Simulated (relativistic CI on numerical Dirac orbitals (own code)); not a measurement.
**Level scheme of Mt106+**

Calculated at this level of theory: Dirac-Coulomb-Breit CI, KLI orbitals optimised for each configuration, model QED (radiative potential, 1s self-energy scaled to tabulated hydrogen-like ionisation energies), unscaled Slater integrals (own radial code, finite nucleus).

Configurations in the expansion (outside the closed core 1s2): 2s, 2p, 3s, 3p, 3d, 4s, 4p, 4d, 4f, 5s, 5p, 5d, 5f, 5g, 6s, 6p, 6d. Levels of other configurations are missing.

The lowest level is 2s 2S_1/2, with 100 % of that term; Hund's rules for 2s give 2S with J = 1/2, in agreement.

```
No.  Configuration  Term    J  E (10³ cm⁻¹)    %  Landé g  jj configuration (%)
  1             2s    2S  1/2             0  100    1.870              2s (100)
  2             2p   2P°  1/2          2599  100    0.532           2p1/2 (100)
  3             2p   2P°  3/2         83618  100    1.249           2p3/2 (100)
  4             3s    2S  1/2        238544  100    1.946              3s (100)
  5             3p   2P°  1/2        239132  100    0.610           3p1/2 (100)
  6             3p   2P°  3/2        263372  100    1.296           3p3/2 (100)
  7             3d    2D  3/2        263415  100    0.761           3d3/2 (100)
  8             3d    2D  5/2        268712  100    1.165           3d5/2 (100)
  9             4s    2S  1/2        317886  100    1.972              4s (100)
 10             4p   2P°  1/2        318105  100    0.636           4p1/2 (100)
 11             4p   2P°  3/2        328132  100    1.313           4p3/2 (100)
 12             4d    2D  3/2        328153  100    0.778           4d3/2 (100)
 13             4f   2F°  5/2        330412  100    0.837           4f5/2 (100)
 14             4d    2D  5/2        330418  100    1.180           4d5/2 (100)
 15             4f   2F°  7/2        331463  100    1.124           4f7/2 (100)
 16             5s    2S  1/2        353016  100    1.983              5s (100)
 17             5p   2P°  1/2        353121  100    0.647           5p1/2 (100)
 18             5p   2P°  3/2        358156  100    1.320           5p3/2 (100)
 19             5d    2D  3/2        358168  100    0.786           5d3/2 (100)
 20             5f   2F°  5/2        359326  100    0.844           5f5/2 (100)
 21             5d    2D  5/2        359329  100    1.188           5d5/2 (100)
 22             5g    2G  7/2        359867  100    0.876           5g7/2 (100)
 23             5f   2F°  7/2        359868  100    1.131           5f7/2 (100)
 24             5g    2G  9/2        360183  100    1.099           5g9/2 (100)
 25             6s    2S  1/2        371480  100    1.989              6s (100)
 26             6p   2P°  1/2        371538  100    0.653           6p1/2 (100)
 27             6p   2P°  3/2        374406  100    1.325           6p3/2 (100)
 28             6d    2D  3/2        374413  100    0.790           6d3/2 (100)
 29             6d    2D  5/2        375084  100    1.192           6d5/2 (100)
```

Energies count from the lowest computed level; ° marks odd parity. Filled j subshells are mostly left out of the jj labels.

The mean weight of the leading LS term, summed over parents, in these 29 levels is 100 %, and that of the leading jj configuration (from the same eigenvectors) 100 %.

At this charge energies of transitions that change n are usually good to better than 1 %, and those within a shell (Δn = 0) to a few per cent.

Run time: the run behind this needed 0.96 s on one thread (processor not recorded).
